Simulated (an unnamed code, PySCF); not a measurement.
C₃H₇ClSi, SMILES [SiH2](/C=C/Cl)C. Atoms are numbered in the order given.

```xyz
12

C     -2.8472     0.4064    -0.7747
Si    -1.3955    -0.7865    -0.7823
C     -0.0600    -0.2216     0.4056
C      1.1687     0.0817    -0.0158
Cl     2.4406     0.6232     1.0305
H     -3.2914     0.4737     0.2314
H     -3.6335     0.0755    -1.4717
H     -2.5225     1.4156    -1.0733
H     -0.7797    -0.8642    -2.1417
H     -1.8649    -2.1507    -0.3926
H     -0.2700    -0.1201     1.4779
H      1.4877     0.0156    -1.0610
```
Charge 0, spin multiplicity 1.

The structure is a stationary point at ωB97X-D3(BJ)/def2-SVP. The structure was generated by enumeration; whether it is a known compound was not checked. Other conformers were not sampled.

Two levels are set side by side: PBE-D3(BJ)/def2-SVP (unnamed code) and ωB97X-D3(BJ)/def2-SVP (PySCF). Each level has its own optimised geometry; the coordinates shown are those of the second. Frequencies come from the Hessian of PySCF at each geometry. Differences are taken from unrounded values.

```json
[
 {"quantity": "mean bond length (Å)", "ωB97X-D3(BJ)": "1.392"},
 {"quantity": "bond C1–Si2 (Å)", "ωB97X-D3(BJ)": "1.879"},
 {"quantity": "bond Si2–C3 (Å)", "ωB97X-D3(BJ)": "1.875"},
 {"quantity": "bond C3–C4 (Å)", "ωB97X-D3(BJ)": "1.334"},
 {"quantity": "bond C4–Cl5 (Å)", "ωB97X-D3(BJ)": "1.734"},
 {"quantity": "bond C1–H6 (Å)", "ωB97X-D3(BJ)": "1.102"},
 {"quantity": "bond C1–H7 (Å)", "ωB97X-D3(BJ)": "1.102"},
 {"quantity": "bond C1–H8 (Å)", "ωB97X-D3(BJ)": "1.101"},
 {"quantity": "bond Si2–H9 (Å)", "ωB97X-D3(BJ)": "1.494"},
 {"quantity": "bond Si2–H10 (Å)", "ωB97X-D3(BJ)": "1.494"},
 {"quantity": "bond C3–H11 (Å)", "ωB97X-D3(BJ)": "1.097"},
 {"quantity": "bond C4–H12 (Å)", "ωB97X-D3(BJ)": "1.095"},
 {"quantity": "highest harmonic wavenumber (cm⁻¹)", "ωB97X-D3(BJ)": "3224"},
 {"quantity": "mean harmonic wavenumber (cm⁻¹)", "ωB97X-D3(BJ)": "1290"},
 {"quantity": "zero-point energy (kcal/mol)", "ωB97X-D3(BJ)": "55.31"}
]
```

Q: What does PBE-D3(BJ) give, and how far is it from ωB97X-D3(BJ)? (The exact figures need the calculation; the answer reports its results.)

A: 
```json
[
 {"quantity": "mean bond length (Å)", "PBE-D3(BJ)": "1.401", "PBE-D3(BJ) minus ωB97X-D3(BJ)": "0.009"},
 {"quantity": "bond C1–Si2 (Å)", "PBE-D3(BJ)": "1.890", "PBE-D3(BJ) minus ωB97X-D3(BJ)": "0.011"},
 {"quantity": "bond Si2–C3 (Å)", "PBE-D3(BJ)": "1.879", "PBE-D3(BJ) minus ωB97X-D3(BJ)": "0.004"},
 {"quantity": "bond C3–C4 (Å)", "PBE-D3(BJ)": "1.346", "PBE-D3(BJ) minus ωB97X-D3(BJ)": "0.012"},
 {"quantity": "bond C4–Cl5 (Å)", "PBE-D3(BJ)": "1.743", "PBE-D3(BJ) minus ωB97X-D3(BJ)": "0.009"},
 {"quantity": "bond C1–H6 (Å)", "PBE-D3(BJ)": "1.109", "PBE-D3(BJ) minus ωB97X-D3(BJ)": "0.007"},
 {"quantity": "bond C1–H7 (Å)", "PBE-D3(BJ)": "1.109", "PBE-D3(BJ) minus ωB97X-D3(BJ)": "0.007"},
 {"quantity": "bond C1–H8 (Å)", "PBE-D3(BJ)": "1.108", "PBE-D3(BJ) minus ωB97X-D3(BJ)": "0.007"},
 {"quantity": "bond Si2–H9 (Å)", "PBE-D3(BJ)": "1.507", "PBE-D3(BJ) minus ωB97X-D3(BJ)": "0.013"},
 {"quantity": "bond Si2–H10 (Å)", "PBE-D3(BJ)": "1.508", "PBE-D3(BJ) minus ωB97X-D3(BJ)": "0.014"},
 {"quantity": "bond C3–H11 (Å)", "PBE-D3(BJ)": "1.105", "PBE-D3(BJ) minus ωB97X-D3(BJ)": "0.008"},
 {"quantity": "bond C4–H12 (Å)", "PBE-D3(BJ)": "1.103", "PBE-D3(BJ) minus ωB97X-D3(BJ)": "0.008"},
 {"quantity": "highest harmonic wavenumber (cm⁻¹)", "PBE-D3(BJ)": "3116", "PBE-D3(BJ) minus ωB97X-D3(BJ)": "-108"},
 {"quantity": "mean harmonic wavenumber (cm⁻¹)", "PBE-D3(BJ)": "1236", "PBE-D3(BJ) minus ωB97X-D3(BJ)": "-53"},
 {"quantity": "zero-point energy (kcal/mol)", "PBE-D3(BJ)": "53.02", "PBE-D3(BJ) minus ωB97X-D3(BJ)": "-2.29"}
]
```

Exact exchange shortens and stiffens bonds; PBE has none. Differences between two approximate levels are no errors against the true value.
